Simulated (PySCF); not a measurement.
C2H6SSe (SMILES CS[Se]C), singlet, geometry from GFN2-xTB; B3LYP/6-31G, IEF-PCM(2-propanol) (PySCF).

Here is a job for PySCF.
```python
from pyscf import gto, scf, dft, solvent

mol = gto.M(
    atom='''
Se    0.311673    0.331010    0.762266
C     1.152561    1.613984   -0.474346
H     1.935790    1.102716   -1.026639
H     1.573989    2.412142    0.128291
H     0.402871    2.013160   -1.152691
S    -0.216947   -1.243090   -0.625827
C    -1.889370   -0.756008   -1.184656
H    -2.547007   -0.657971   -0.327242
H    -2.232102   -1.556935   -1.830305
H    -1.838408    0.174130   -1.741199
''',
    basis='6-31g',
    charge=0,
    spin=0,
    verbose=4,
)

mf = dft.RKS(mol)
mf.xc = 'b3lyp'
mf = mf.PCM()
mf.with_solvent.method = 'IEF-PCM'
mf.with_solvent.eps = 19.264
mf.with_solvent.lebedev_order = 41
mf.kernel()
mf.analyze()
```

Output, abridged:

```
PySCF version 2.14.0

[INPUT] verbose = 4
[INPUT] num. atoms = 10
[INPUT] num. electrons = 68
[INPUT] charge = 0
[INPUT] spin (= nelec alpha-beta = 2S) = 0
[INPUT] symmetry False subgroup None
[INPUT] Mole.unit = angstrom
[INPUT] Symbol           X                Y                Z      unit          X                Y                Z       unit  Magmom
[INPUT]  1 Se     0.311673000000   0.331010000000   0.762266000000 AA    0.588976610422   0.625518244492   1.440473974068 Bohr   0.0
[INPUT]  2 C      1.152561000000   1.613984000000  -0.474346000000 AA    2.178024631855   3.049987729430  -0.896384028283 Bohr   0.0
[INPUT]  3 H      1.935790000000   1.102716000000  -1.026639000000 AA    3.658112934672   2.083831233176  -1.940066538797 Bohr   0.0
[INPUT]  4 H      1.573989000000   2.412142000000   0.128291000000 AA    2.974408133078   4.558287753561   0.242434854247 Bohr   0.0
[INPUT]  5 H      0.402871000000   2.013160000000  -1.152691000000 AA    0.761315853530   3.804321044929  -2.178270296251 Bohr   0.0
[INPUT]  6 S     -0.216947000000  -1.243090000000  -0.625827000000 AA   -0.409970413546  -2.349099648186  -1.182641631358 Bohr   0.0
[INPUT]  7 C     -1.889370000000  -0.756008000000  -1.184656000000 AA   -3.570391847969  -1.428648067980  -2.238675391823 Bohr   0.0
[INPUT]  8 H     -2.547007000000  -0.657971000000  -0.327242000000 AA   -4.813145667350  -1.243384987906  -0.618397756455 Bohr   0.0
[INPUT]  9 H     -2.232102000000  -1.556935000000  -1.830305000000 AA   -4.218061462094  -2.942180743750  -3.458775174422 Bohr   0.0
[INPUT] 10 H     -1.838408000000   0.174130000000  -1.741199000000 AA   -3.474087625209   0.329058010071  -3.290389238367 Bohr   0.0

nuclear repulsion = 350.386142180541
number of shells = 40
number of NR pGTOs = 204
number of NR cGTOs = 70
basis = 6-31g
ecp = {}

******** <class 'pyscf.solvent._attach_solvent.PCMRKS'> ********
method = PCMRKS
initial guess = minao
damping factor = 0
level_shift factor = 0
DIIS = <class 'pyscf.scf.diis.CDIIS'>
diis_start_cycle = 1
diis_space = 8
diis_damp = 0
SCF conv_tol = 1e-09
SCF conv_tol_grad = None
SCF max_cycles = 50
direct_scf = True
direct_scf_tol = 1e-13
XC library pyscf.dft.libxc version 7.1.2
    S. Lehtola, C. Steigemann, M. J. T. Oliveira, and M. A. L. Marques,  SoftwareX 7, 1–5 (2018)
XC functionals = b3lyp
    P. J. Stephens, F. J. Devlin, C. F. Chabalowski, and M. J. Frisch,  J. Phys. Chem. 98, 11623 (1994)
radial grids:
    Treutler-Ahlrichs [JCP 102, 346 (1995); DOI:10.1063/1.469408] (M4) radial grids

becke partition: Becke, JCP 88, 2547 (1988); DOI:10.1063/1.454033
pruning grids: <function nwchem_prune>
grids dens level: 3
symmetrized grids: False
atomic radii adjust function: <function treutler_atomic_radii_adjust>
small_rho_cutoff = 0
******** <class 'pyscf.solvent.pcm.PCM'> (In testing) ********

WARN: PCM is an experimental feature. It is still in testing.
Features and APIs may be changed in the future.

lebedev_order = 41 (590 grids per sphere)
eps = 19.264
frozen = False
Set gradient conv threshold to 3.16228e-05
Initial guess from minao.
tot grids = 126392
PCM E_diel = -0.000504028177684395
Solvent Energy = -0.000504028177684395
init E= -2878.4983874424
  HOMO = -0.248326829533319  LUMO = -0.0735818346258026  gap/eV = 4.75505
PCM E_diel = -0.00741608921042623
Solvent Energy = -0.00741608921042623
cycle= 1 E= -2879.16895292572  delta_E= -0.671  |g|= 0.282  |ddm|= 3.11
  HOMO = -0.219209088348829  LUMO = -0.0211408638362172  gap/eV = 5.38971
PCM E_diel = -0.00862744134336048
Solvent Energy = -0.00862744134336048
cycle= 2 E= -2879.16701409749  delta_E= 0.00194  |g|= 0.288  |ddm|= 0.591
  HOMO = -0.229739856844005  LUMO = -0.0303959491365808  gap/eV = 5.42442
PCM E_diel = -0.0069400918034932
Solvent Energy = -0.0069400918034932
cycle= 3 E= -2879.18794846075  delta_E= -0.0209  |g|= 0.0482  |ddm|= 0.294
  HOMO = -0.233633090558854  LUMO = -0.0346755937959626  gap/eV = 5.41391
PCM E_diel = -0.00744073985190327
Solvent Energy = -0.00744073985190327
cycle= 4 E= -2879.1885236326  delta_E= -0.000575  |g|= 0.0102  |ddm|= 0.0701
  HOMO = -0.232987880526561  LUMO = -0.0336809753395979  gap/eV = 5.42342
PCM E_diel = -0.00739608206200313
Solvent Energy = -0.00739608206200313
cycle= 5 E= -2879.18854012066  delta_E= -1.65e-05  |g|= 0.0013  |ddm|= 0.013
  HOMO = -0.23292126123585  LUMO = -0.0336763294893281  gap/eV = 5.42173
PCM E_diel = -0.00740257482881229
Solvent Energy = -0.00740257482881229
cycle= 6 E= -2879.18854037773  delta_E= -2.57e-07  |g|= 0.000978  |ddm|= 0.00305
  HOMO = -0.232962089814176  LUMO = -0.0336819691389842  gap/eV = 5.42269
PCM E_diel = -0.0074018810697887
Solvent Energy = -0.0074018810697887
cycle= 7 E= -2879.18854064585  delta_E= -2.68e-07  |g|= 3.36e-05  |ddm|= 0.00117
  HOMO = -0.232970003415633  LUMO = -0.033688983758918  gap/eV = 5.42271
PCM E_diel = -0.00740227748591216
Solvent Energy = -0.00740227748591216
cycle= 8 E= -2879.18854064626  delta_E= -4.16e-10  |g|= 1.43e-05  |ddm|= 9.99e-05
  HOMO = -0.232964468102911  LUMO = -0.0336858684603834  gap/eV = 5.42265
PCM E_diel = -0.00740229076283224
Solvent Energy = -0.00740229076283224
Extra cycle  E= -2879.18854064623  delta_E= 3.77e-11  |g|= 1.9e-05  |ddm|= 6.15e-05
converged SCF energy = -2879.18854064623
**** SCF Summaries ****
Total Energy =                       -2879.188540646226556
Nuclear Repulsion Energy =             350.386142180541356
One-electron Energy =                -4698.550595554975189
Two-electron Energy =                 1468.983315018970188
Two-electron Coulomb Energy =         1595.094258614633191
DFT Exchange-Correlation Energy =     -126.110943595662903
HOMO-LUMO gap [eV] =                     5.422646900397843
**** MO energy ****
MO #1   energy= -453.811736647881  occ= 2
MO #2   energy= -88.8703187820137  occ= 2
MO #3   energy= -58.0396540793074  occ= 2
MO #4   energy= -52.0963940136152  occ= 2
MO #5   energy= -52.0948235955805  occ= 2
MO #6   energy= -52.0915715187152  occ= 2
MO #7   energy= -10.2027971171767  occ= 2
MO #8   energy= -10.1989819393514  occ= 2
MO #9   energy= -7.95321931502664  occ= 2
MO #10  energy= -7.79792982027127  occ= 2
MO #11  energy= -5.91783326760479  occ= 2
MO #12  energy= -5.91267670653068  occ= 2
MO #13  energy= -5.90476640673258  occ= 2
MO #14  energy= -5.74630323435736  occ= 2
MO #15  energy= -5.73986421479376  occ= 2
MO #16  energy= -5.72863981540399  occ= 2
MO #17  energy= -2.07672992050087  occ= 2
MO #18  energy= -2.07541122618595  occ= 2
MO #19  energy= -2.06601088909196  occ= 2
MO #20  energy= -2.06103502416058  occ= 2
MO #21  energy= -2.05979399540219  occ= 2
MO #22  energy= -0.820489506032692 occ= 2
MO #23  energy= -0.747441916786933 occ= 2
MO #24  energy= -0.672517763979542 occ= 2
MO #25  energy= -0.586248921275615 occ= 2
MO #26  energy= -0.44362545762199  occ= 2
MO #27  energy= -0.434879496372254 occ= 2
MO #28  energy= -0.428454555444169 occ= 2
MO #29  energy= -0.419754618244236 occ= 2
MO #30  energy= -0.388137446388983 occ= 2
MO #31  energy= -0.351260694374707 occ= 2
MO #32  energy= -0.314292857555745 occ= 2
MO #33  energy= -0.244573188306514 occ= 2
MO #34  energy= -0.232964468102911 occ= 2
MO #35  energy= -0.0336858684603834 occ= 0
MO #36  energy= 0.0253887212068848 occ= 0
MO #37  energy= 0.0535784773789936 occ= 0
MO #38  energy= 0.100534400042346  occ= 0
MO #39  energy= 0.140944766449764  occ= 0
MO #40  energy= 0.156739137288995  occ= 0
MO #41  energy= 0.161134557037872  occ= 0
MO #42  energy= 0.16396801468225   occ= 0
 ** Mulliken pop on meta-lowdin orthogonal AOs  **
 ** Mulliken pop  **
 ** Mulliken atomic charges  **
charge of    0Se =      0.07467
charge of    1C =     -0.41797
charge of    2H =      0.13500
charge of    3H =      0.14307
charge of    4H =      0.13278
charge of    5S =     -0.10219
charge of    6C =     -0.37801
charge of    7H =      0.13447
charge of    8H =      0.14512
charge of    9H =      0.13305
Dipole moment(X, Y, Z, Debye): -1.10392,  2.39910, -1.58395
```
